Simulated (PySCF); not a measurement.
# Frontier orbitals and the lowest excitations

C₆H₈F₃P.
Z-matrix (Å and degrees, PBE0-D3(BJ)/def2-SVP geometry), rows numbered from 1:
```
F 
C   1  1.3383
F   2  1.3342  1  107.26
F   2  1.3429  1  106.85  3  -114.64
C   2  1.5032  1  111.04  3   123.02
P   5  1.8731  2  115.04  1  -177.92
C   6  1.8765  5   95.49  2  -176.46
C   7  1.5016  6  106.20  5    83.58
C   8  1.3373  7  116.62  6    11.66
C   9  1.5005  8  116.64  7    -0.11
H   5  1.1005  2  106.75  1   -59.05
H   5  1.1012  2  108.31  1    57.04
H   7  1.1029  6  110.62  5   -39.79
H   7  1.1048  6  109.47  5  -156.21
H   8  1.0947  7  120.78  6  -170.62
H   9  1.0947  8  122.53  7   177.79
H  10  1.1010  6  110.04  5    42.61
H  10  1.1048  6  109.32  5   158.91
```

The calculation used TDDFT CAM-B3LYP/def2-SVPD, vertical, gas phase, core orbitals frozen in the response in PySCF 2.14.0, density-fitted response routines.

Frontier orbitals with the atoms that hold most of them (Löwdin shares over 4%, at most four atoms; ? is withheld):

| orbital | ε (eV) | atoms |
| --- | --- | --- |
| LUMO+2 | 1.52 | P6 21%, C5 12%, C2 11%, C7 9% |
| LUMO+1 | 1.21 | C8 14%, C9 12%, C7 10%, H13 8% |
| LUMO | ? | C9 28%, C8 27%, C7 8%, C10 7% |
| HOMO | -8.40 | ? |
| HOMO-1 | -8.78 | ? |
| HOMO-2 | -10.72 | P6 25%, C10 24%, C7 21%, C9 4% |
| HOMO-3 | -11.19 | C5 26%, P6 22%, C7 10%, C10 8% |

Task: Which atoms hold the HOMO-1, and with what shares?

Result: C8 (bonded to 2 C and H) 33%; C9 (bonded to 2 C and H) 32%; C10 (bonded to C, P and 2 H) 8%; C7 (bonded to C, P and 2 H) 8%.

Task: Give the leading atoms of the HOMO.

Result: P6 (bonded to 3 C) 61%; C5 (bonded to C, P and 2 H) 10%; C10 (bonded to C, P and 2 H) 8%; C7 (bonded to C, P and 2 H) 8%. By element: phosphorus 61%, carbon 26% or more.

Task: What is the LUMO energy, and the HOMO–LUMO gap?

Result: ε(LUMO) = 1.08 eV; the gap is 9.48 eV (0.3485 hartree).

Task: How does S1 compare with the orbital gap of 9.48 eV?

Result: S1 is at 6.26 eV (f = 0.0068), 3.22 eV below the gap, made of HOMO→LUMO (81%), HOMO-1→LUMO (9%). 

Task: Give energy, strength and leading configuration of S1 and S4, and follow the Löwdin shares of the leading atoms from the occupied to the empty orbital.

Result: 
- S1 (6.26 eV, f 0.0068), HOMO→LUMO (81%): P6 61% → at most 8%, C5 10% → at most 8%, C9 at most 8% → 28%, C8 at most 8% → 27%
- S4 (6.94 eV, f 0.0052), HOMO-1→LUMO+1 (72%): C8 33% → 14%, C9 32% → 12%

Hardware: one thread, Arm Neoverse V2 (aarch64), no GPU, shared host with 96 logical CPUs at a one-minute load of 48. Cost: 5.5 min, 1.5 GiB resident at most.

One conformer stands for the species.
